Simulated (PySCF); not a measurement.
How the numbers were obtained: σ from GIAO-PBE0/pcSseg-1, geometry: PBE0-D3(BJ)/def2-SVP, in PySCF 2.14.0 with density-fitted response routines (single conformer, one averaged value for each set of equivalent atoms, no relativistic terms, gas phase).

References, each an isolated molecule treated in the same way: $^{1}$H (σref 31.27), $^{13}$C (σref 184.41) against TMS. Carbons bonded to boron are broad in practice. Shifts are as computed. Against solution values, carbons near 30 ppm lie about +2 ppm off and those near 130 ppm about +5 ppm; carbons on S a further +3 ppm. Of 1313 compounds with measured shifts, 239 miss one by over three times the rms of a fit or turn the order of signals round; such compounds aren't used in these exercises.

Task: Order these molecules by the shift of their most deshielded carbon, lowest δ first.
A. F[SiH2]/C=C/[SiH3]
B. O=C[SiH2]F
C. F[C@@H]1C[C@@H]1B1OCCO1
D. C[Si@@H](O[SiH3])C(F)(F)F
E. C#Cc1pcpc(SC)p1

Result: C (73.5 ppm, three-membered-ring carbon), D (133.1 ppm, CF3 carbon), A (157.0 ppm, alkene CH), E (221.2 ppm, aromatic carbon bearing sulfur), B (246.5 ppm, carbonyl carbon).

Task: Order these molecules by the shift of their most shielded carbon-bound hydrogen, lowest δ first.
A. F[SiH2]/C=C/[SiH3]
B. C#Cc1pcpc(SC)p1
C. O=C[SiH2]F
D. F[C@@H]1C[C@@H]1B1OCCO1
E. FC(F)(F)OC([SiH3])[SiH3]

Result: D (0.18 ppm, hydrogen on a three-membered-ring carbon), B (2.68 ppm, hydrogen on a methyl carbon bonded to S), E (3.89 ppm, hydrogen on an sp3 CH bonded to O and 2 Si), A (6.90 ppm, hydrogen on an alkene CH), C (12.10 ppm, hydrogen on a carbonyl carbon).

Task: How many $^{13}$C and $^{1}$H signals does each give (equivalence by symmetry and fast rotation, but not about amide C–N or C=N bonds)? `C#Cc1pcpc(SC)p1`, `F[SiH2]/C=C/[SiH3]`, `FC(F)(F)OC([SiH3])[SiH3]`, `O=C[SiH2]F`, `C[Si@@H](O[SiH3])C(F)(F)F`, `F[C@@H]1C[C@@H]1B1OCCO1`

Result: C#Cc1pcpc(SC)p1: 6 C, 3 H; F[SiH2]/C=C/[SiH3]: 2 C, 4 H; FC(F)(F)OC([SiH3])[SiH3]: 2 C, 2 H; O=C[SiH2]F: 1 C, 2 H; C[Si@@H](O[SiH3])C(F)(F)F: 2 C, 3 H; F[C@@H]1C[C@@H]1B1OCCO1: 4 C, 6 H.

Run times: 6 timed runs behind this (PBE0/pcSseg-1 NMR shielding; inputs of 7 to 17 atoms) took 3.9 to 62 s of wall time each (median 30 s), on one thread of various Arm Neoverse processors (where recorded). Some hosts were shared with other jobs.
